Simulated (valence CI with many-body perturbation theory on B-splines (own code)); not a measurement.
The numbers below are computed, except where a source is named.
Hyperfine factors and g values of Sg73+

Level of theory: configuration interaction combined with many-body perturbation theory (CI+MBPT): five valence electrons over a frozen Dirac-Fock core [Ar] 3d10, a basis of 9 s, 9 p, 8 d, 6 f, 3 g, 1 h functions for each j, with the one-electron correlation potential Σ1, the two-electron term Σ2, the three-electron term Σ3, Breit, model QED; selected CI, second order for the rest (own B-spline code, finite nucleus).

No measured spectrum was set against this ion. As an estimate, large intervals hold to a few tenths of a per cent, small ones and those within an open d or f shell to about a per cent. Among the levels kept, up to 560 cm⁻¹ of a level comes from second order outside the variational space, and about a tenth of that is noise between levels of different J, which matters for small intervals.

A/g_I is the dipole constant over the nuclear g factor μ/I (μ in nuclear magnetons, uniformly magnetised nucleus), B/Q the quadrupole constant per barn. Both hold the static response of the core; the bare values leave it out. Large factors of s and p1/2 electrons are usually good to 5 to 10 %; those of open d and f shells near neutrality can be off by tens of per cent, and small factors of p3/2, d and f electrons come from cancelling terms and can be off by a factor of two or in sign, in half-filled shells by more. B is blank for J = 1/2, where it vanishes, and for nearly pure S terms. Energies count from the lowest level.

Levels are named by their leading jj configuration (3d3/2^4 stands for four electrons in 3d with j = 3/2), which in mixed levels can hold well under half, so a name can repeat and another be missing. Letters in brackets count levels of one name in rising energy.

| Level | E (Ry) | g | A/g_I (MHz) | A/g_I bare | B/Q (MHz/b) | B/Q bare |
| --- | --- | --- | --- | --- | --- | --- |
| (4s^2 4p1/2^2 4p3/2) J=3/2 | 0.000 | 1.328 | 239000 | 230000 | 546000 | 534000 |
| (4s^2 4p1/2^2 4d3/2) J=3/2 | 20.179 | 0.782 | 128000 | 129000 | 104000 | 103000 |
| (4s^2 4p1/2^2 4d5/2) J=5/2 | 30.638 | 1.191 | 46600 | 47300 | 81800 | 80200 |
| (4s^2 4p1/2 4p3/2^2) J=3/2 | 49.630 | 1.456 | -820000 | -806000 | 21800 | 21300 |
| (4s^2 4p1/2 4p3/2^2) J=5/2 | 50.185 | 1.178 | 1270000 | 1230000 | -3830 | -3770 |
| (4s^2 4p1/2 4p3/2^2) J=1/2 | 51.096 | 0.647 | 5550000 | 5420000 |  |  |
| (4s^2 4p1/2^2 4f5/2) J=5/2 | 52.375 | 0.853 | 60100 | 62200 | 18100 | 15000 |
| (4s^2 4p1/2^2 4f7/2) J=7/2 | 55.631 | 1.133 | 14700 | 16300 | 8050 | 2880 |
| (4s 4p1/2^2 4p3/2^2) J=5/2 | 63.949 | 1.456 | 2900000 | 2820000 | 62400 | 61100 |
| (4s 4p1/2^2 4p3/2^2) J=1/2 | 65.826 | 2.007 | 1.33e+07 | 1.29e+07 |  |  |
| (4s 4p1/2^2 4p3/2^2) J=3/2 | 65.945 | 1.177 | -2290000 | -2240000 | -40700 | -39900 |
| (4s^2 4p1/2 4p3/2 4d3/2) J=5/2 [a] | 69.642 | 0.958 | 975000 | 952000 | -48300 | -46600 |
| (4s^2 4p1/2 4p3/2 4d3/2) J=3/2 [a] | 69.771 | 0.887 | 930000 | 910000 | -324000 | -317000 |
| (4s^2 4p1/2 4p3/2 4d3/2) J=1/2 [a] | 69.773 | 0.191 | 2390000 | 2340000 |  |  |
| (4s^2 4p1/2 4p3/2 4d3/2) J=7/2 | 70.315 | 1.008 | 949000 | 927000 | 637000 | 624000 |
| (4s^2 4p1/2 4p3/2 4d3/2) J=5/2 [b] | 72.148 | 1.137 | -262000 | -256000 | 589000 | 576000 |
| (4s^2 4p1/2 4p3/2 4d3/2) J=3/2 [b] | 72.463 | 1.185 | -26800 | -27900 | 45500 | 43800 |
| (4s^2 4p1/2 4p3/2 4d3/2) J=1/2 [b] | 72.542 | 1.671 | 2030000 | 1980000 |  |  |
| (4s^2 4p1/2 4p3/2 4d5/2) J=7/2 [a] | 79.136 | 1.303 | -484000 | -473000 | 593000 | 580000 |
| (4s^2 4p1/2 4p3/2 4d5/2) J=9/2 | 79.854 | 1.176 | 722000 | 705000 | 622000 | 608000 |
| (4s^2 4p1/2 4p3/2 4d5/2) J=3/2 [a] | 80.028 | 1.319 | -1020000 | -995000 | -221000 | -216000 |
| (4s^2 4p1/2 4p3/2 4d5/2) J=5/2 [a] | 80.264 | 1.103 | 1090000 | 1060000 | -398000 | -389000 |
| (4s^2 4p1/2 4p3/2 4d5/2) J=5/2 [b] | 81.344 | 1.294 | -559000 | -546000 | -14000 | -13500 |
| (4s^2 4p1/2 4p3/2 4d5/2) J=7/2 [b] | 81.578 | 1.134 | 878000 | 858000 | -50700 | -49300 |
| (4s^2 4p1/2 4p3/2 4d5/2) J=3/2 [b] | 81.895 | 0.936 | 1760000 | 1720000 | 54900 | 53700 |
| (4s^2 4p1/2 4p3/2 4d5/2) J=1/2 | 82.034 | 1.217 | -1840000 | -1790000 |  |  |
| (4s 4p1/2^2 4p3/2 4d3/2) J=5/2 [a] | 83.891 | 1.237 | 2200000 | 2140000 | 186000 | 182000 |
| (4s 4p1/2^2 4p3/2 4d3/2) J=3/2 [a] | 83.953 | 1.240 | 1030000 | 1000000 | 10400 | 9430 |
| (4s 4p1/2^2 4p3/2 4d3/2) J=1/2 [a] | 84.005 | 2.276 | 7120000 | 6930000 |  |  |
| (4s 4p1/2^2 4p3/2 4d3/2) J=7/2 | 84.572 | 1.213 | 2110000 | 2060000 | 629000 | 616000 |
| (4s 4p1/2^2 4p3/2 4d3/2) J=3/2 [b] | 85.690 | 1.005 | 1120000 | 1090000 | -291000 | -285000 |
| (4s 4p1/2^2 4p3/2 4d3/2) J=5/2 [b] | 86.237 | 0.924 | -1010000 | -990000 | 372000 | 365000 |
| (4s 4p1/2^2 4p3/2 4d3/2) J=1/2 [b] | 86.336 | 0.541 | 2270000 | 2220000 |  |  |
| (4s^2 4p1/2 4d3/2^2) J=5/2 | 90.311 | 0.758 | 1150000 | 1130000 | 33800 | 33100 |
| (4s^2 4p1/2 4d3/2^2) J=1/2 | 92.596 | 0.642 | 5520000 | 5390000 |  |  |
| (4s^2 4p1/2 4d3/2^2) J=3/2 | 93.140 | 0.805 | -967000 | -940000 | -14800 | -14400 |
| (4s 4p1/2^2 4p3/2 4d5/2) J=9/2 | 93.211 | 1.329 | 1620000 | 1590000 | 624000 | 610000 |
| (4s 4p1/2^2 4p3/2 4d5/2) J=5/2 [a] | 94.399 | 1.362 | 2610000 | 2550000 | -317000 | -310000 |
| (4s 4p1/2^2 4p3/2 4d5/2) J=7/2 [a] | 94.966 | 1.257 | 755000 | 737000 | 336000 | 329000 |
| (4s 4p1/2^2 4p3/2 4d5/2) J=3/2 [a] | 95.167 | 1.110 | -1670000 | -1620000 | -310000 | -303000 |

The calculation behind this took 3.1 min (wall time) on one thread of Intel Xeon 6975P-C (Granite Rapids). The host was shared with other jobs, which can slow a run.
